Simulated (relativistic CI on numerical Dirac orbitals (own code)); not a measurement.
Level scheme of Ds XIX

Computed by Dirac-Coulomb-Breit CI, orbitals from a KLI potential per configuration, model QED (radiative potential, 1s self-energy scaled to tabulated hydrogen-like ionisation energies), unscaled Slater integrals (own radial code, finite nucleus).

Configurations in the expansion (outside the closed core [Xe] 4f14 5d10 6p6): 5f⁶6s², 5f⁸, 5f⁷6s, 5f⁵6s²7s, 5f⁴6s²7s², 5f⁵6s²8s, 5f⁶7s². Levels of other configurations are missing.

The lowest level is 5f⁶6s² ⁵D0, with 42 % of that term; Hund's rules for 5f⁶6s² give ⁷F with J = 0, of which the calculation keeps J, while another term leads.

```csv
No.,Configuration,Term,J,E (cm⁻¹),%,jj configuration (%)
1,5f⁶6s²,⁵D,0,0.0,42,5f5/2^6 (94)
2,5f⁶6s²,⁵D,1,35318.3,51,5f5/2^5 5f7/2 (93)
3,5f⁶6s²,⁷F,2,56477.8,45,5f5/2^5 5f7/2 (58)
4,5f⁶6s²,³H,6,66271.7,20,5f5/2^5 5f7/2 (92)
5,5f⁶6s²,⁷F,3,67970.7,39,5f5/2^5 5f7/2 (60)
6,5f⁶6s²,⁷F,4,75805.2,32,5f5/2^5 5f7/2 (58)
7,5f⁶6s²,⁷F,5,78780.1,22,5f5/2^5 5f7/2 (62)
8,5f⁶6s²,⁷F,0,82303.3,61,5f5/2^4 5f7/2^2 (85)
9,5f⁶6s²,³F,2,94905.7,25,5f5/2^4 5f7/2^2 (62)
10,5f⁶6s²,⁵G,6,98397.0,24,5f5/2^4 5f7/2^2 (86)
11,5f⁶6s²,⁷F,3,101560.1,29,5f5/2^4 5f7/2^2 (48)
12,5f⁶6s²,⁷F,1,103265.8,38,5f5/2^4 5f7/2^2 (70)
13,5f⁶6s²,⁷F,4,108400.1,32,5f5/2^4 5f7/2^2 (46)
14,5f⁶6s²,⁷F,5,110672.7,31,5f5/2^4 5f7/2^2 (55)
15,5f⁶6s²,⁵L,7,111300.9,35,5f5/2^4 5f7/2^2 (96)
16,5f⁶6s²,⁵D,2,116598.3,35,5f5/2^4 5f7/2^2 (82)
17,5f⁶6s²,³H,5,119600.6,19,5f5/2^4 5f7/2^2 (87)
18,5f⁶6s²,³M,10,121692.7,34,5f5/2^4 5f7/2^2 (95)
19,5f⁶6s²,³F,3,122784.6,20,5f5/2^4 5f7/2^2 (82)
20,5f⁶6s²,⁵L,8,122788.8,27,5f5/2^4 5f7/2^2 (89)
21,5f⁶6s²,⁵H,4,123914.4,27,5f5/2^4 5f7/2^2 (80)
22,5f⁶6s²,⁵G,2,125632.9,32,5f5/2^4 5f7/2^2 (83)
23,5f⁶6s²,⁵H,6,127251.7,15,5f5/2^4 5f7/2^2 (66)
24,5f⁶6s²,⁵L,9,130071.2,28,5f5/2^4 5f7/2^2 (83)
25,5f⁶6s²,³G,4,131367.4,20,5f5/2^4 5f7/2^2 (91)
26,5f⁶6s²,⁵G,3,132105.3,19,5f5/2^4 5f7/2^2 (81)
27,5f⁶6s²,³H,5,133131.9,24,5f5/2^4 5f7/2^2 (89)
28,5f⁶6s²,⁵K,6,134882.1,24,5f5/2^4 5f7/2^2 (85)
29,5f⁶6s²,³K,7,136570.0,20,5f5/2^4 5f7/2^2 (76)
30,5f⁶6s²,⁵I,6,138793.1,19,5f5/2^4 5f7/2^2 (90)
31,5f⁶6s²,³L,8,139911.2,25,5f5/2^4 5f7/2^2 (86)
32,5f⁶6s²,⁵D,0,140415.5,67,5f5/2^3 5f7/2^3 (47)
33,5f⁶6s²,³H,4,140530.0,23,5f5/2^4 5f7/2^2 (77)
34,5f⁶6s²,⁵K,5,145019.0,24,5f5/2^4 5f7/2^2 (53)
35,5f⁶6s²,⁵G,3,145300.8,27,5f5/2^3 5f7/2^3 (55)
36,5f⁶6s²,⁵H,7,146133.1,20,5f5/2^4 5f7/2^2 (68)
37,5f⁶6s²,⁵G,2,147276.5,39,5f5/2^4 5f7/2^2 (73)
38,5f⁶6s²,⁵F,1,148465.6,32,5f5/2^3 5f7/2^3 (71)
39,5f⁶6s²,³H,6,150150.4,22,5f5/2^3 5f7/2^3 (56)
40,5f⁶6s²,³F,4,151007.0,28,5f5/2^4 5f7/2^2 (48)
41,5f⁶6s²,⁵I,8,152975.8,33,5f5/2^4 5f7/2^2 (49)
42,5f⁶6s²,³F,3,153743.8,25,5f5/2^4 5f7/2^2 (52)
43,5f⁶6s²,⁵G,2,156282.5,29,5f5/2^3 5f7/2^3 (64)
44,5f⁶6s²,³H,5,158562.8,31,5f5/2^3 5f7/2^3 (46)
45,5f⁶6s²,⁵F,4,160058.8,23,5f5/2^4 5f7/2^2 (74)
```

Energies count from the lowest computed level. Filled j subshells are mostly left out of the jj labels.

The mean weight of the leading LS term, summed over parents, in these 45 levels is 30 %, and that of the leading jj configuration (from the same eigenvectors) 72 %, so jj coupling describes them better and the LS labels are nominal.

At this charge energies of transitions that change n are usually good to better than 1 %, and those within a shell (Δn = 0) to a few per cent. Terms inside the open d or f shell come out 10 to 20 % too wide with unscaled integrals.

LS names give the leading component of a level, which can be under half, so a name can repeat, a term be missing and a line seem to break the LS rules.

The calculation behind this took 1.1 s of wall time on one thread (processor not recorded).
